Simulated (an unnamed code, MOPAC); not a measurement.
(OHSiO1.5)8 cube, neutral singlet in the gas phase. 

Z-matrix (Å, degrees):
```
O
Si 1 1.6575
O 2 1.6496 1 111.50
H 3 0.9723 2 114.42 1 77.10
O 2 1.6514 3 106.25 4 -163.47
O 2 1.6581 3 109.88 4 -43.28
Si 6 1.6522 2 142.35 3 156.98
O 7 1.6497 6 105.91 2 -154.30
H 8 0.9725 7 114.42 6 168.64
O 7 1.6563 8 110.30 9 48.62
Si 10 1.6516 7 144.07 8 -156.76
O 11 1.6494 10 106.21 7 154.44
H 12 0.9725 11 114.35 10 -163.62
O 11 1.6557 12 110.14 13 -43.38
Si 14 1.6514 11 143.84 12 158.87
O 15 1.6476 14 105.83 11 -157.22
H 16 0.9724 15 114.79 14 -179.77
O 15 1.6564 16 111.36 17 -59.96
Si 18 1.6486 15 144.45 16 -148.16
O 19 1.6490 18 106.19 15 151.53
H 20 0.9721 19 114.83 18 173.68
O 15 1.6569 16 110.86 17 60.56
Si 22 1.6503 15 142.52 16 -157.43
O 23 1.6476 22 106.00 15 155.58
H 24 0.9723 23 114.79 22 179.23
O 7 1.6572 8 111.17 9 -72.01
O 23 1.6573 24 111.30 25 59.25
Si 27 1.6484 23 144.27 24 148.35
O 28 1.6490 27 106.24 23 -150.58
H 29 0.9721 28 114.84 27 -178.67
O 11 1.6578 12 111.08 13 77.32
O 23 1.6579 24 110.88 25 -60.87
Si 32 1.6499 23 143.30 24 153.84
O 33 1.6493 32 106.94 23 -151.87
H 34 0.9723 33 114.17 32 156.10
O 33 1.6587 34 111.29 35 -84.59
```
Charge 0, spin multiplicity 1.

All levels are single points at this geometry (PBE-D3(BJ)/def2-SVP); Pople sets use spherical d functions. Orbital energies aren't observables, and empty levels follow the basis.

PM6 in MOPAC gives HOMO (eV) = -11.26.

Estimate the HOMO (eV) from each of these levels: PBE-D3(BJ)/def2-SVP in the unnamed code; PBE0-D3(BJ)/def2-SVP in the unnamed code; AM1 in MOPAC; PM3 in MOPAC; PM7 in MOPAC.


```tsv
level	HOMO (eV)
PBE-D3(BJ)/def2-SVP in the unnamed code	-7.17
PBE0-D3(BJ)/def2-SVP in the unnamed code	-9.05
AM1 in MOPAC	-12.29
PM3 in MOPAC	-8.43
PM7 in MOPAC	-11.13
```
